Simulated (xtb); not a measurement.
xtb input (GFN2-xTB):

```bash
xtb mol.xyz --gfn 2 --ohess tight --chrg 1 --uhf 1
```
mol.xyz:
```
3

C      0.03896195    -0.03313665     0.71336181
I      0.94904697     1.46280237    -0.39394953
I     -0.96936668    -1.46801034    -0.37547007
```

Output:

```
           -------------------------------------------------
          |                Calculation Setup                |
           -------------------------------------------------

           -------------------------------------------------
          |                 G F N 2 - x T B                 |
           -------------------------------------------------

        Reference                      10.1021/acs.jctc.8b01176
      * Hamiltonian:
        H0-scaling (s, p, d)           1.850000    2.230000    2.230000
        zeta-weighting                 0.500000
      * Dispersion:
        s8                             2.700000
        a1                             0.520000
        a2                             5.000000
        s9                             5.000000
      * Repulsion:
        kExp                           1.500000    1.000000
        rExp                           1.000000
      * Coulomb:
        alpha                          2.000000
        third order                    shell-resolved
        anisotropic                    true
        a3                             3.000000
        a5                             4.000000
        cn-shift                       1.200000
        cn-exp                         4.000000
        max-rad                        5.000000

          ...................................................
          :                      SETUP                      :
          :.................................................:
          :  # basis functions                  24          :
          :  # atomic orbitals                  22          :
          :  # shells                            8          :
          :  # electrons                        17          :
          :  max. iterations                   250          :
          :  Hamiltonian                  GFN2-xTB          :
          :  restarted?                      false          :
          :  GBSA solvation                  false          :
          :  PC potential                    false          :
          :  electronic temp.          300.0000000     K    :
          :  accuracy                    1.0000000          :
          :  -> integral cutoff          0.2500000E+02      :
          :  -> integral neglect         0.1000000E-07      :
          :  -> SCF convergence          0.1000000E-05 Eh   :
          :  -> wf. convergence          0.1000000E-03 e    :
          :  Broyden damping             0.4000000          :
          :  net charge                          1          :
          :  unpaired electrons                  1          :
          ...................................................

 iter      E             dE          RMSdq      gap      omega  full diag
   1     -8.6571781 -0.865718E+01  0.110E+01    1.65       0.0  T
   2     -7.5137622  0.114342E+01  0.240E+01    0.25       1.0  T
   3     -9.0726254 -0.155886E+01  0.485E+00    0.99       1.0  T
   4     -9.0926476 -0.200223E-01  0.468E+00    1.19       1.0  T
   5     -9.0999257 -0.727805E-02  0.315E+00    1.21       1.0  T
   6     -9.1192126 -0.192869E-01  0.129E+00    1.09       1.0  T
[...]
 q only:        0.000      -0.018      -0.284
   full:       -0.013      -0.011      -0.569       1.446
molecular quadrupole (traceless):
                xx          xy          yy          xz          yz          zz
 q only:       -0.663       7.305       5.715      -0.031      -0.066      -5.052
  q+dip:       -0.766       9.017       7.106      -0.050      -0.069      -6.339
   full:       -0.176       8.493       7.239      -0.125      -0.023      -7.063

           -------------------------------------------------
          |                Geometry Summary                 |
           -------------------------------------------------

      molecular mass/u    :      265.8196797
   center of mass at/Å    :       -0.0026965      -0.0080790      -0.2091664
  moments of inertia/u·Å² :        0.5025364E+01   0.8728653E+03   0.8778906E+03
rotational constants/cm⁻¹ :        0.3354509E+01   0.1931298E-01   0.1920243E-01

 * 2 selected distances

     #   Z          #   Z                                           value/Å
     1   6 C        2  53 I                                       1.9691064 (max)
     1   6 C        3  53 I                                       1.9690506 (min)

 * 1 distinct bonds (by element types)

   Z      Z             #   av. dist./Å        max./Å        min./Å
   6 C   53 I           2     1.9690785     1.9691064     1.9690506

           -------------------------------------------------
          |               Frequency Printout                |
           -------------------------------------------------
 projected vibrational frequencies (cm⁻¹)
eigval :       -0.00    -0.00     0.00     0.00     0.00     0.00
eigval :      147.59   476.15  1030.87
 reduced masses (amu)
   1:125.94   2:126.13   3:124.21   4:118.41   5:124.38   6: 16.46   7:106.00   8: 38.11
   9: 17.83
 IR intensities (km·mol⁻¹)
   1:  1.16   2:  3.45   3:  1.88   4:  3.24   5:  1.98   6:  0.97   7:  0.09   8:  2.91
   9: 90.58
 Raman intensities (Ä⁴*amu⁻¹)
   1:  0.00   2:  0.00   3:  0.00   4:  0.00   5:  0.00   6:  0.00   7:  0.00   8:  0.00
   9:  0.00
 output can be read by thermo (or use thermo option).
 writing <g98.out> molden fake output.
 recommended (thermochemical) frequency scaling factor: 1.0
           -------------------------------------------------
          |             Thermodynamic Functions             |
           -------------------------------------------------

c2v symmetry found (for desy threshold:  0.10E+00) used in thermo

          ...................................................
          :                      SETUP                      :
          :.................................................:
          :  # frequencies                           3      :
          :  # imaginary freq.                       0      :
          :  linear?                             false      :
          :  only rotor calc.                    false      :
          :  symmetry                              c2v      :
          :  rotational number                       2      :
          :  scaling factor                  1.0000000      :
          :  rotor cutoff                   50.0000000 cm⁻¹ :
          :  imag. cutoff                  -20.0000000 cm⁻¹ :
          :.................................................:
Note: The following floating-point exceptions are signalling: IEEE_DENORMAL
normal termination of xtb

    mode    ω/cm⁻¹     T·S(HO)/kcal·mol⁻¹    T·S(FR)/kcal·mol⁻¹   T·S(vib)
   ------------------------------------------------------------------------
       1    147.59    -0.80592 ( 98.70%)    -0.73583 (  1.30%)    -0.80500
   ------------------------------------------------------------------------

   temp. (K)  partition function   enthalpy   heat capacity  entropy
                                   cal/mol     cal/K/mol   cal/K/mol   J/K/mol
 298.15  VIB   2.20                  578.936      3.541      3.503
         ROT  0.750E+05              888.752      2.981     25.287
         INT  0.165E+06             1467.688      6.522     28.790
         TR   0.419E+28             1481.254      4.968     42.613
         TOT                        2948.9418    11.4901    71.4032   298.7510

       T/K    H(0)-H(T)+PV         H(T)/Eh          T*S/Eh         G(T)/Eh
   ------------------------------------------------------------------------
    298.15    0.469944E-02    0.846892E-02    0.339260E-01   -0.254571E-01
   ------------------------------------------------------------------------

         :::::::::::::::::::::::::::::::::::::::::::::::::::::
         ::                  THERMODYNAMIC                  ::
         :::::::::::::::::::::::::::::::::::::::::::::::::::::
         :: total free energy          -9.143546249481 Eh   ::
         ::.................................................::
         :: total energy               -9.118089198883 Eh   ::
         :: zero point energy           0.003769479227 Eh   ::
         :: G(RRHO) w/o ZPVE           -0.029226529825 Eh   ::
         :: G(RRHO) contrib.           -0.025457050598 Eh   ::
         :::::::::::::::::::::::::::::::::::::::::::::::::::::

optimized geometry written to: xtbopt.xyz

           -------------------------------------------------
          | TOTAL ENERGY               -9.118089198883 Eh   |
          | TOTAL ENTHALPY             -9.109620281710 Eh   |
          | TOTAL FREE ENERGY          -9.143546249481 Eh   |
          | GRADIENT NORM               0.000034570857 Eh/α |
          | HOMO-LUMO GAP               0.592662814056 eV   |
           -------------------------------------------------

------------------------------------------------------------------------
------------------------------------------------------------------------
 total:
 SCF:
 ANC optimizer:
 analytical hessian:
```
